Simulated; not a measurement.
From Si to Sn: the atomisation energy (no zero-point term)

Gas-phase molecules, one atom swapped for its congeners: Si(CH3)2F2 (difluorodimethylsilane); Ge(CH3)2F2; Sn(CH3)2F2 (dimethyltin fluoride). All are singlets with charge 0.

Shapes, held fixed at every level: PBE0-D4/def2-TZVP. Programs: an electronic-structure code. Values in eV.

| level | Si(CH3)2F2 | Sn(CH3)2F2 |
| --- | --- | --- |
| r2SCAN-D4/def2-TZVPP | 46.05 | 41.25 |
| B3LYP-D4/def2-TZVPP | 45.80 | 41.02 |
| BHLYP-D4/def2-TZVPP | 44.77 | 39.81 |
| PBE0-D4/def2-TZVPP | 45.76 | 41.00 |
| MP2/def2-TZVPP | 45.78 | 40.94 |
| CCSD/def2-TZVPP | 44.45 | 39.75 |
| CCSD(T)/def2-TZVPP | 44.96 | 40.35 |

(1) Estimate the column for Ge(CH3)2F2 from its neighbours.

Results:

(1) The mean of the neighbours at CCSD(T)/def2-TZVPP is 42.66 eV, against 42.24 from the run. All rows: r2SCAN-D4/def2-TZVPP 43.10; B3LYP-D4/def2-TZVPP 42.75; BHLYP-D4/def2-TZVPP 41.64; PBE0-D4/def2-TZVPP 42.82; MP2/def2-TZVPP 42.99; CCSD/def2-TZVPP 41.69; CCSD(T)/def2-TZVPP 42.24 eV. At CCSD(T)/def2-TZVPP the atomisation energy falls at every step, from 44.96 to 40.35 eV. Every level shows the same order. For atoms past krypton def2 sets carry core potentials with scalar relativity. Relativity is left out for Ge. Outer-core shells of Ge, Sn are correlated in most correlated rows, in sets that cover them unevenly. Spin-orbit coupling, which grows down the group, is left out (summed over each molecule's free atoms 0.06, 0.16, 0.35 eV). Coupled cluster in double- or triple-zeta sets underbinds by a few per cent against its basis-set limit. CCSD also lacks the triples, which bind further.

Timing: 15 timed runs behind this (inputs of 11 atoms) took 2.2 s to 4.4 min of wall time each (median 3.5 s), on 4 threads of Arm Neoverse V2 or Intel Xeon Platinum 8488C (where recorded). For example: PBE0-D4/def2-TZVPP single point (3 runs), 2.2 to 2.7 s each; CCSD(T)/def2-TZVPP single point (3 runs), 2.7 to 4.4 min each. The times give a sense of scale, and aren't a controlled comparison. Some hosts were shared with other jobs. The program was a development build.
